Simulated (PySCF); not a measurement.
## Ionisation energy of Cf⁵⁸⁺ by level of theory

Cf⁵⁸⁺ [Kr] 4d4 (5D) → Cf⁵⁹⁺ [Kr] 4d3 (4F), as a difference of total energies. Calculation: PySCF 2.14, in an even-tempered Gaussian basis (18 s from 8.9 bohr⁻², ratio 2.5; 14 p from 12 bohr⁻², ratio 2.5; 8 d from 12 bohr⁻², ratio 2.5; 4 f from 49 bohr⁻², ratio 2.7; 3 g from 73 bohr⁻², ratio 2.7); scalar relativity by spin-free X2C-1e. The calculations carry no spin-orbit coupling.

```
method  ionisation energy (eV)
   UHF                  3706.8
 TPSSh                  3707.3
revPBE                  3707.7
```

Spin-orbit coupling is strong in these open shells (close to jj coupling). The scalar numbers leave it out and a first-order estimate fails, so it can dominate the gap to the real levels.

Breit and QED terms and the two-electron picture change are absent.

For comparison: 3747 ± 6 eV (theoretical estimate listed by NIST; NIST Atomic Spectra Database, ionization energies).
